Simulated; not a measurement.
Reaction (redistribution): `C[Si](N)(F)Cl` + `[NH2][Al]([OH])[Br]` → `N[Si](F)(Cl)Br` + `[CH3][Al]([NH2])[OH]`

Program: an electronic-structure code. Geometries: PBE0-D4/def2-TZVP. ΔE: electronic, gas phase. CCSD(T)/CBS is the MP2 limit (def2-TZVPP, def2-QZVPP) plus CCSD(T) − MP2 in def2-TZVPP, frozen cores. DFT in def2-TZVPP. For Br outer-core shells are correlated without core-valence functions, which leaves a few kJ/mol of doubt a bond. Scalar relativity is left out up to krypton. One conformer a species, not always the lowest.

Is it downhill or uphill in electronic energy at CCSD(T)/CBS, and by how much? (An estimate is asked.)

Computed: Uphill: ΔE = +79.9 kJ/mol.

What do these levels give: B2PLYP, r2SCANh, BHLYP, HF/def2-QZVPP, MP2/def2-QZVPP, HF/CBS(def2)? (An estimate is asked.)

Computed: B2PLYP 81.1, r2SCANh 81.5, BHLYP 85.9, HF/def2-QZVPP 94.4, MP2/def2-QZVPP 79.8, HF/CBS(def2) 94.2 kJ/mol.

What do rigid-rotor, harmonic-oscillator terms from PBE0-D4/def2-TZVP frequencies (298.15 K, 1 bar) make of the CCSD(T)/CBS value? (Best estimate.)

The program gave: ΔZPE = -3.9 kJ/mol, ΔH = +77.4 kJ/mol, ΔS = 17 J/(mol·K), ΔG = +72.3 kJ/mol. Modes under 50 cm⁻¹ make the entropy rough.

Largest T1 diagnostic among the species: 0.011.

At CCSD(T), def2-SVP lies +7.7 kJ/mol from the extrapolated value and def2-TZVPP +3.2 kJ/mol. From BLYP to BHLYP (50 % exact exchange), in def2-TZVPP and without D4, ΔE moves by +10.9 kJ/mol. In def2-TZVPP, CCSD(T) changes the Hartree–Fock value by −12.3 kJ/mol (the triples alone add −2.0 kJ/mol) and MP2 changes it by −13.4 kJ/mol.

Wall-clock times of runs on species here (7 to 10 atoms): PBE0-D4/def2-TZVPP single point (4 runs), 2.8 to 4.6 s each; CCSD(T)/def2-SVP single point (4 runs), 3.6 to 6 s each; MP2/def2-QZVPP single point (4 runs), 16 to 32 s each; PBE0-D4/def2-TZVP relaxation (4 runs), 21 to 48 s each; CCSD(T)/def2-TZVPP single point (4 runs), 34 s to 2.8 min each; PBE0-D4/def2-TZVP vibrational analysis (4 runs), 1.7 to 3.4 min each. They ran on 2 to 4 threads (processor not recorded). The program was a development build.
